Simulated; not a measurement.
Ionisation ladder of neptunium, from Np XXIII to Np XLIV. Each ion is in the ground configuration listed by NIST, and IE = E(next ion) - E(this ion). All-electron calculation, non-relativistic Kohn-Sham, PBE, spin-polarised, spherical densities, point nucleus; open shells are filled with parallel spins first (spin-orbit coupling, left out, can overturn this in heavy ions); relativity is left out, which matters for an element this heavy. Program: a radial shooting solver on a logarithmic mesh with Libxc functionals.

species              configuration  E (hartree)  IE, Delta-SCF (eV)  IE, NIST (eV)    kind  error (eV)
Np XXIII             [Xe] 4f14 5d3  -26161.7488              564.42            565  theory        -0.6
Np XXIV              [Xe] 4f14 5d2  -26141.0067              593.77            596  theory        -2.2
Np XXV               [Xe] 4f14 5d1  -26119.1861              623.32            626  theory        -2.7
Np XXVI                  [Xe] 4f14  -26096.2795              753.23            770  theory       -16.8
Np XXVII    [Kr] 4d10 4f14 5s2 5p5  -26068.5988              784.32            810  theory       -25.7
Np XXVIII   [Kr] 4d10 4f14 5s2 5p4  -26039.7757              815.35            850  theory       -34.7
Np XXIX     [Kr] 4d10 4f14 5s2 5p3  -26009.8122              854.49            880  theory       -25.5
Np XXX      [Kr] 4d10 4f14 5s2 5p2  -25978.4104              886.51            980  theory       -93.5
Np XXXI     [Kr] 4d10 4f14 5s2 5p1  -25945.8316              918.45           1020  theory      -101.5
Np XXXII        [Kr] 4d10 4f14 5s2  -25912.0791              1008.0           1130  theory      -122.0
Np XXXIII       [Kr] 4d10 4f14 5s1  -25875.0341              1044.0           1170  theory      -126.0
Np XXXIV            [Kr] 4d10 4f14  -25836.6694              1387.3           1280  theory      +107.3
Np XXXV             [Kr] 4d10 4f13  -25785.6888              1452.0           1360  theory       +92.0
Np XXXVI            [Kr] 4d10 4f12  -25732.3274              1517.8           1430  theory       +87.8
Np XXXVII           [Kr] 4d10 4f11  -25676.5496              1584.5           1510  theory       +74.5
Np XXXVIII          [Kr] 4d10 4f10  -25618.3202              1652.1           1590  theory       +62.1
Np XXXIX             [Kr] 4d10 4f9  -25557.6054              1720.7           1670  theory       +50.7
Np XL                [Kr] 4d10 4f8  -25494.3719              1790.1           1740  theory       +50.1
Np XLI               [Kr] 4d10 4f7  -25428.5880              1877.8           1820  theory       +57.8
Np XLII              [Kr] 4d10 4f6  -25359.5812              1950.1           1910  theory       +40.1
Np XLIII             [Kr] 4d10 4f5  -25287.9166              2023.3           1990  theory       +33.3
Np XLIV              [Kr] 4d10 4f4  -25213.5606              2097.5           2070  theory       +27.5

Reference values: NIST Atomic Spectra Database (exp. = measured, semi-emp. = semi-empirical, theory = theoretical value adopted there). The ionisation energy per charge of the ion left behind rises most, in proportion, at Np XXXIV ([Kr] 4d10 4f14), from 31.635 to 40.802 eV. Relativity is left out here, which matters for elements this heavy. Open shells are spherical and high-spin; term and fine-structure splittings are not resolved.

Timing: 23 timed runs behind this needed 0.17 to 0.25 s of wall time each (median 0.18 s), on one thread (processor not recorded).
